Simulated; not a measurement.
Results of a calculation; reference values are marked as such.
Question: Am+, 94 electrons, occupied as [Rn] 5f7 7s1. Level of theory: non-relativistic Kohn-Sham, LDA (Slater exchange, Perdew-Wang correlation), spin-unpolarised, spherical densities, point nucleus; relativity is left out, which matters for an element this heavy (a radial shooting solver on a logarithmic mesh with Libxc functionals). Some entries of the table are withheld. Estimate them.

orbital,occ.,eigenvalue (eV),<1/r> (bohr^-1),<r> (bohr)
1s,2,-107324.1,(1),0.01592
2s,2,-18739.43,22.42,0.06655
2p,6,-18154.98,22.47,0.05608
3s,2,-4772.758,8.850,0.1653
3p,6,-4483.896,8.820,0.1566
3d,10,-3942.474,(2),0.1355
4s,2,-1223.852,4.031,0.3509
4p,6,-1088.976,3.958,0.3497
4d,10,-836.5889,3.814,0.3445
4f,14,-485.3867,3.590,0.3287
5s,2,-268.7022,1.894,0.7177
5p,6,-215.3825,1.805,0.7463
5d,10,-121.6060,1.603,0.8248
6s,2,-41.6879,0.7914,1.629
6p,6,-27.2352,0.6937,1.845
5f,7,-15.1301,1.107,1.202
7s,1,-7.8345,0.2894,4.275

Answer: 
(1) 1s <1/r> (bohr^-1): 94.40
(2) 3d <1/r> (bohr^-1): 8.776

Timing: the run behind this needed 0.14 s on one thread (processor not recorded).
